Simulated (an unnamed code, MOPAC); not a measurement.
adamantane-like cage (HGe)3(benzylGe)O6, neutral singlet in the gas phase. 

Z-matrix (Å, degrees):
```
Ge
O 1 1.7845
Ge 2 1.7760 1 116.92
O 3 1.7798 2 105.93 1 -55.38
Ge 4 1.7797 3 116.59 2 55.69
O 5 1.7761 4 105.92 3 -55.70
O 5 1.7807 6 105.60 1 -56.31
Ge 7 1.7799 5 116.47 6 55.88
O 8 1.7781 7 105.86 5 -55.81
O 8 1.7799 9 105.87 1 -55.90
H 3 1.5177 2 113.27 1 -179.68
H 5 1.5177 6 113.26 1 179.71
H 8 1.5178 9 113.08 1 -179.99
C 1 1.9254 2 112.55 3 178.09
H 14 1.0997 1 107.05 2 63.43
H 14 1.0997 15 108.05 1 -114.93
C 14 1.5015 15 112.25 16 -124.31
C 17 1.3998 14 120.62 15 -29.76
C 18 1.3925 17 120.66 14 -178.47
H 19 1.0926 18 119.68 17 -179.74
H 18 1.0932 19 119.88 20 0.68
C 19 1.3940 20 120.11 18 179.92
H 22 1.0924 19 120.22 20 0.12
C 22 1.3940 23 120.22 19 179.84
C 24 1.3925 22 120.22 23 179.96
H 24 1.0927 25 119.67 17 179.76
H 25 1.0932 24 119.89 26 -0.69
```
Charge 0, spin multiplicity 1.

All levels are single points at this geometry (PBE0-D3(BJ)/def2-SVP); Pople sets use spherical d functions. Orbital energies aren't observables, and empty levels follow the basis.

AM1 in MOPAC gives gap (eV) = 8.58.

Task: Estimate the gap (eV) from each of these levels: B3LYP-D3(BJ)/def2-SVP in the unnamed code; CAM-B3LYP-D3(BJ)/def2-SVP in the unnamed code; PBE-D3(BJ)/def2-SVP in the unnamed code; PM6 in MOPAC; PM7 in MOPAC.

Result: 
```json
[
 {"level": "B3LYP-D3(BJ)/def2-SVP in the unnamed code", "gap (eV)": "6.15"},
 {"level": "CAM-B3LYP-D3(BJ)/def2-SVP in the unnamed code", "gap (eV)": "8.85"},
 {"level": "PBE-D3(BJ)/def2-SVP in the unnamed code", "gap (eV)": "4.68"},
 {"level": "PM6 in MOPAC", "gap (eV)": "9.04"},
 {"level": "PM7 in MOPAC", "gap (eV)": "8.70"}
]
```
